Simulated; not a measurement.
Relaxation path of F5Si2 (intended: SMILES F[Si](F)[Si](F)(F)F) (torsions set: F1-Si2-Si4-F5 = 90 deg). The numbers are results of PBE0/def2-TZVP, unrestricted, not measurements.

```xyz
7

F      1.9704    -1.3363     0.2812
Si     1.3162    -0.1062    -0.5176
F      2.2105     1.0716     0.1197
Si    -0.8686     0.1259    -0.0116
F     -1.5436     0.9899     1.1425
F     -1.6708     0.5888    -1.2982
F     -1.4141    -1.3337     0.2842
```
Charge 0, spin multiplicity 2.

Energy above the end point at the optimiser's evaluations (trial steps that it rejected included):

(evaluation, kcal/mol): (1, 7.63); (2, 2.37); (3, 1.67); (4, 0.39); (5, 0.15); (6, 0.02); (7, 0.01); (8, 0.00); (9, 0.00); (10, 0.00); (11, 0.00)

Distances along the way (Å):

```csv
evaluation,Si2–Si4,Si2–F3,Si4–F5
1,2.25,1.61,1.59
3,2.39,1.62,1.60
5,2.37,1.59,1.58
7,2.37,1.59,1.58
9,2.37,1.59,1.58
11,2.37,1.59,1.58
```

Outcome: the intended bonds are there; minimum (Cs). <S²> = 0.75.
